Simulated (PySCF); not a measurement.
bromotrifluoromethane (CBrF$_{3}$), singlet, geometry from GFN2-xTB. Base run: HF/pcseg-1 in PySCF.

Input for PySCF:
```python
from pyscf import gto, scf

mol = gto.Mole()
mol.atom = '''
    F    -1.255211   -0.590163   -1.107334
    C    -0.817884    0.019610   -0.022939
    F    -1.315279   -0.587090    1.037016
    F    -1.240675    1.268630   -0.036572
    Br    1.120223   -0.026859    0.031418
'''
mol.basis = 'pcseg-1'
mol.charge = 0
mol.spin = 0
mol.verbose = 4
mol.build()

mf = scf.RHF(mol)
mf.kernel()
```

Variants of this job, named by their change:

| change | basis functions | E (Eh) | HOMO (eV) | HOMO-LUMO gap (eV) | dipole (D) |
|---|---|---|---|---|---|
| base | 83 | -2908.15505 | -12.57 | 15.84 | 0.69 |
| basis = cc-pVDZ-DK; relativity = none | 83 | -2888.79643 | -12.39 | 15.85 | 0.50 |
| basis = ANO-RCC-VDZP; relativity = spin-free X2C; nucleus = Gaussian (with mol.nucmod = 'G') | 83 | -2941.00804 | -12.52 | 15.26 | 0.88 |
| basis = ANO-RCC-VDZP; relativity = none | 83 | -2886.72509 | -12.66 | 15.34 | 0.76 |
| basis = cc-pVTZ-DK; relativity = spin-free X2C; nucleus = Gaussian (with mol.nucmod = 'G') | 163 | -2941.01284 | -12.36 | 15.36 | 0.58 |
| basis = cc-pVDZ-DK; relativity = spin-free X2C | 83 | -2940.79747 | -12.32 | 15.76 | 0.59 |
| basis = ANO-RCC-VDZP; relativity = spin-free X2C | 83 | -2941.02952 | -12.52 | 15.26 | 0.88 |
| basis = cc-pVTZ-DK; relativity = none | 163 | -2887.11376 | -12.40 | 15.47 | 0.50 |
| basis = cc-pVTZ-DK; relativity = spin-free X2C | 163 | -2941.03387 | -12.36 | 15.36 | 0.58 |
| basis = cc-pVDZ-DK; relativity = spin-free X2C; nucleus = Gaussian (with mol.nucmod = 'G') | 83 | -2940.77915 | -12.32 | 15.76 | 0.59 |

Total energies compare only within one method and basis.

Basis sets contracted for a relativistic Hamiltonian are a mismatch without it, so the rows without relativity aren't non-relativistic limits. No row has spin-orbit coupling; sets with core potentials leave out the core electrons.
